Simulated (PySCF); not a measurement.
**29Si chemical shifts**

Calculated, not measured (PySCF 2.14.0 with density-fitted response routines): shieldings: GIAO PBE0/pcSseg-1, GFN2-xTB geometry. Fast rotation and ring inversion assumed for equivalent nuclei, non-relativistic, one computed conformer, isolated molecule.

Shieldings were converted by a linear fit to measured shifts: 29Si (scatter 8.9 ppm rms, 25.8 ppm with the 6 outliers that the fit left out vs TMS, solution or neat liquid). Occasional misses reach two or three times the rms, and more in compound classes unlike the fitted ones.

Task: Give the 29Si shifts of `C#C[C@@H]1[SiH2]N[SiH2][C@H]1F`, `N#C[Si@@H]1CCC[Si@H]1F`, `C#C[C@@H]1[SiH2]N[SiH2][C@@H]1F`, `N#C[Si@@H]1[SiH2]CC[C@@H]1F`, `C=C/P=C(/[SiH3])C(C)(C)C`, `C[Si@H]([SiH3])/C(C#N)=C\F`.

Result: 
| compound | environment | δ (ppm) |
| --- | --- | --- |
| [CH:1]#[C:2][C@@H:3]1[SiH2:4][NH:5][SiH2:6][C@H:7]1[F:8] | Si4: silicon bonded to C, N, 2 H, in a 5-membered ring | -17.1 |
| [CH:1]#[C:2][C@@H:3]1[SiH2:4][NH:5][SiH2:6][C@H:7]1[F:8] | Si6: silicon bonded to C, N, 2 H, in a 5-membered ring | -24.0 |
| [N:1]#[C:2][Si@@H:3]1[CH2:4][CH2:5][CH2:6][Si@H:7]1[F:8] | Si7: silicon bonded to C, F, Si, H, in a 5-membered ring | 23.5 |
| [N:1]#[C:2][Si@@H:3]1[CH2:4][CH2:5][CH2:6][Si@H:7]1[F:8] | Si3: silicon bonded to 2 C, Si, H, in a 5-membered ring | -69.7 |
| [CH:1]#[C:2][C@@H:3]1[SiH2:4][NH:5][SiH2:6][C@@H:7]1[F:8] | Si4: silicon bonded to C, N, 2 H, in a 5-membered ring | -23.1 |
| [CH:1]#[C:2][C@@H:3]1[SiH2:4][NH:5][SiH2:6][C@@H:7]1[F:8] | Si6: silicon bonded to C, N, 2 H, in a 5-membered ring | -24.1 |
| [N:1]#[C:2][Si@@H:3]1[SiH2:4][CH2:5][CH2:6][C@@H:7]1[F:8] | Si3: silicon bonded to 2 C, Si, H, in a 5-membered ring | -59.4 |
| [N:1]#[C:2][Si@@H:3]1[SiH2:4][CH2:5][CH2:6][C@@H:7]1[F:8] | Si4: silicon bonded to C, Si, 2 H, in a 5-membered ring | -65.1 |
| C=C/P=C(/[SiH3])C(C)(C)C | silicon bonded to C, 3 H | -67.3 |
| [CH3:1][Si@H:2]([SiH3:3])/[C:4]([C:5]#[N:6])=[CH:7]\[F:8] | Si2: silicon bonded to 2 C, Si, H | -49.5 |
| [CH3:1][Si@H:2]([SiH3:3])/[C:4]([C:5]#[N:6])=[CH:7]\[F:8] | Si3: silicon bonded to Si, 3 H | -101.7 |

Task: Match the shifts -16.7, -49.8, -64.6, -83.1 ppm to `O[C@@H]1C=C[C@H](Cl)[C@H]1[SiH3]`, `CO[Si](F)(OC)OC`, `CC#C[C@@H](CC)[Si@H](C)P`, `CCOC1=C[SiH2][C@H]1Cl`.

Result: -16.7: CC#C[C@@H](CC)[Si@H](C)P (silicon bonded to 2 C, P, H); -49.8: CCOC1=C[SiH2][C@H]1Cl (silicon bonded to 2 C, 2 H, in a 4-membered ring); -64.6: O[C@@H]1C=C[C@H](Cl)[C@H]1[SiH3] (silicon bonded to C, 3 H); -83.1: CO[Si](F)(OC)OC (silicon bonded to F, 3 O).

Timing: 10 timed runs behind this (PBE0/pcSseg-1 NMR shielding; inputs of 16 to 24 atoms) needed 28 s to 2.3 min of wall time each (median 46 s), on one thread of various Arm Neoverse and Intel Xeon processors. The hosts were shared with other jobs.
